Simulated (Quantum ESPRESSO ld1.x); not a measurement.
All-electron atom: the polonium ion Po3+ in [Hg] 6p1. Method: scalar-relativistic Kohn-Sham, PBE, spin-unpolarised, spherical densities, point nucleus; computed with ld1.x of Quantum ESPRESSO 7.5.

Normalised radial functions P(r) = r R(r), r in bohr:

r,4d,6s
0.002309,0.0003,0.0713
0.002667,0.0005,0.0768
0.003105,0.0007,0.0826
0.003614,0.0011,0.0879
0.004174,0.0016,0.0924
0.00486,0.0024,0.0960
0.005657,0.0036,0.0982
0.006586,0.0054,0.0982
0.007606,0.0078,0.0957
0.008855,0.0117,0.0898
0.01031,0.0172,0.0797
0.012,0.0254,0.0648
0.01386,0.0364,0.0459
0.01613,0.0528,0.0207
0.01878,0.0761,-0.0093
0.02187,0.1084,-0.0430
0.02525,0.1498,-0.0762
0.0294,0.2077,-0.1093
0.03422,0.2832,-0.1356
0.03953,0.3727,-0.1493
0.04601,0.4863,-0.1464
0.05357,0.6168,-0.1209
0.06236,0.7557,-0.0712
0.07202,0.8818,-0.0046
0.08384,0.9871,0.0770
0.09761,1.0350,0.1539
0.1136,0.9919,0.2046
0.1312,0.8401,0.2094
0.1528,0.5470,0.1559
0.1778,0.1253,0.0453
0.2054,-0.3564,-0.0902
0.2391,-0.8837,-0.2239
0.2784,-1.3424,-0.2979
0.3241,-1.6476,-0.2721
0.3743,-1.7468,-0.1477
0.4357,-1.6486,0.0586
0.5072,-1.3882,0.2764
0.5905,-1.0442,0.4264
0.6819,-0.7164,0.4479
0.7939,-0.4269,0.3203
0.9242,-0.2224,0.0632
1.076,-0.0999,-0.2572
1.243,-0.0402,-0.5447
1.447,-0.0129,-0.7641
1.684,-0.0033,-0.8582
1.945,-0.0007,-0.8291
2.264,-0.0001,-0.7010
2.636,0.0000,-0.5200
3.068,0.0000,-0.3373
3.544,0.0000,-0.1961
4.125,0.0000,-0.0946
4.803,0.0000,-0.0379
5.591,0.0000,-0.0123
6.457,0.0000,-0.0034
7.517,0.0000,-0.0007

4d: eigenvalue -488.20 eV, 1 radial node at r = 0.185 bohr, <r> = 0.414 bohr, 90 % of the charge inside 0.615 bohr. 6s: eigenvalue -43.635 eV, 5 radial nodes at r = 0.0180, 0.0727, 0.187, 0.419, 0.953 bohr, <r> = 1.93 bohr, 90 % of the charge inside 2.75 bohr.

Timing: the calculation behind this took 1.8 s (wall time) on one thread (processor not recorded).
